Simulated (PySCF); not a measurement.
Compound: Zr(C5H4NH2)Cl3, C₅H₆Cl₃NZr (singlet state).
Z-matrix (Å and degrees, PBE0-D3(BJ)/def2-SVP geometry), rows numbered from 1:
```
Zr
C   1  2.5220
N   2  1.3716  1  120.08
C   2  1.4228  1   71.58  3   121.98
C   4  1.4225  1   72.73  2  -114.90
C   5  1.4087  1   73.35  4  -115.11
C   6  1.4225  1   73.78  5  -115.06
H   3  1.0126  2  116.39  1   -68.88
H   3  1.0126  2  116.40  1    68.67
H   4  1.0885  1  119.01  2   122.76
H   5  1.0892  1  117.31  4   122.34
H   6  1.0893  1  117.24  5   122.59
H   7  1.0885  1  118.94  2  -122.79
Cl  1  2.3587  2  144.40  4   -57.12
Cl  1  2.3679  2   95.29  4   174.60
Cl  1  2.3683  2   94.75  4    70.32
```

Computed at PBE0/pcSseg-1 (def2-TZVP on Zr) (PySCF, non-relativistic but for the core potentials past Kr), with Q(14N) = 0.02044 b, Q(35Cl) = −0.0817 b: N3, 14N (I = 1): χzz = -5.161 MHz, η = 0.170; Cl14, 35Cl (I = 3/2): χzz = -11.97 MHz, η = 0.695; Cl15, 35Cl (I = 3/2): χzz = -13.38 MHz, η = 0.510.

Question: Find the zero-field quadrupole resonance frequencies of 14N at N3.

Answer: From ν± = (3/4)|χ|(1 ± η/3) and ν0 = |χ|η/2: ν+ 4.091 MHz, ν− 3.651 MHz, ν0 0.440 MHz (nitrogen bonded to C and 2 H).

Question: Find the zero-field quadrupole resonance frequencies of 35Cl at Cl14.

Answer: From ν = (|χ|/2)√(1 + η²/3): ν = 6.447 MHz (chlorine bonded to Zr). For 37Cl the ratio of quadrupole moments, 0.7881, gives 5.081 MHz.

Question: Find the zero-field quadrupole resonance frequencies of 35Cl at Cl15.

Answer: From ν = (|χ|/2)√(1 + η²/3): ν = 6.975 MHz (chlorine bonded to Zr). For 37Cl the ratio of quadrupole moments, 0.7881, gives 5.497 MHz.

In a crystal, neighbours and librations shift these lines. Geometry: PBE0-D3(BJ)/def2-SVP; no solvent, vibrations or thermal averaging. Atoms past krypton carry effective core potentials; spin–orbit coupling is left out. The small basis limits the accuracy of the gradients.

The PBE0/pcSseg-1 Zr:def2-TZVP NMR shielding run behind this (16 atoms in its input) took 1.7 min on one thread of Arm Neoverse V1, with a peak memory of 1.4 GiB. The host was shared with other jobs.
